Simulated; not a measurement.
Reactions of `[CH3][AlH][SiH2]CF`.

Program: an electronic-structure code. Geometries: PBE0-D4/def2-TZVP. ΔE: electronic, gas phase. CBS: MP2 limit from def2 TZ/QZ plus the TZ coupled-cluster correction, frozen cores. This one scheme is used for every species, atoms too. DFT in def2-TZVPP. B3LYP here is the variant with VWN-RPA as its local correlation; programs differ in this. Open shells (•) are unrestricted, without spin–orbit coupling. Spin–orbit coupling would lower the free atoms: a little for Al, C, F, Si. def2 core potentials past Kr. For Br, Ge, Sb outer-core shells are correlated without core-valence functions, so the limit isn't a true one: a few kJ/mol of doubt a bond, and 10 to 20 or more in all where bonds break to atoms. Scalar relativity is left out up to krypton. Each species was taken in one conformer, which may not be the lowest. Close contacts that the SMILES don't draw, and that count in the energies: F···Al 2.06 Å in `[CH3][AlH][SiH2]CF`; Al···F 2.02 Å in `FC[SiH2][AlH][Cl]`.

| reaction | r2SCAN-D4 (kcal/mol) | B3LYP-D4 (kcal/mol) | MP2/CBS(def2) (kcal/mol) | CCSD(T)/CBS(def2) (kcal/mol) |
| --- | --- | --- | --- | --- |
| `[CH3][AlH][SiH2]CF` → Al• + 2 C• + F• + 8 H• + Si• | 1042.8 | 1037.8 | 1045.6 | 1040.4 |
| `[CH3][AlH][SiH2]CF` + HBr → `FC[SiH2]Br` + `[CH3][AlH2]` | -14.6 | -16.2 | -19.1 | -16.1 |
| `[CH3][AlH][SiH2]CF` + `[CH3][GeH2][F]` → `[CH3][AlH][SiH3]` + `[CH3][GeH]([F])[CH2]F` | 6.5 | 5.2 | 6.1 | 5.9 |
| `[CH3][AlH][SiH2]CF` + `ClC[SiH2][SbH2]` → `FC[SiH2][AlH][Cl]` + `CC[SiH2][SbH2]` | -46.4 | -45.7 | -47.9 | -46.8 |
| `[CH3][AlH][SiH2]CF` + `N=CO` → `[CH3][AlH][C](=N)O` + `FC[SiH3]` | 8.3 | 5.8 | 5.2 | 6.6 |
| `[CH3][AlH][SiH2]CF` + `[SiH3]S` → `[CH3][AlH][S][SiH3]` + `FC[SiH3]` | -24.1 | -25.2 | -27.8 | -25.0 |
| `[CH3][AlH][SiH2]CF` → `[CH3][AlH][SiH2]F` + `[CH2]` (triplet) | 60.7 | 63.0 | 64.2 | 63.5 |
| `[CH3][AlH][SiH2]CF` → `[CH3][AlH][CH2][SiH2]F` | -56.3 | -56.2 | -63.6 | -58.8 |
| `[CH3][AlH][SiH2]CF` → `C[Si](C)(F)[AlH2]` | -49.6 | -50.5 | -54.5 | -51.7 |
| `[CH3][AlH][SiH2]CF` + HCl → `FC[SiH2][AlH][Cl]` + CH₄ | -43.1 | -42.8 | -43.9 | -42.7 |

Largest T1 diagnostic: 0.018, for Al•.

Wall times of runs on species here (2 to 13 atoms): PBE0-D4/def2-TZVPP single point (21 runs), 0.2 to 6.5 s each; r2SCAN-D4/def2-TZVPP single point (21 runs), 0.6 to 10 s each; B3LYP-D4/def2-TZVPP single point (21 runs), 0.25 to 11 s each; PBE0-D4/def2-TZVP relaxation (21 runs), 0.65 to 76 s each; PBE0-D4/def2-TZVP vibrational analysis (14 runs), 1.5 s to 3.6 min each; CCSD(T)/def2-TZVPP single point (21 runs), 0.25 s to 6.8 min each. They ran on 2 to 4 threads of various AMD EPYC, Arm Neoverse and Intel Xeon processors (where recorded). Some hosts were shared, so the times are rough. The program was a development build.
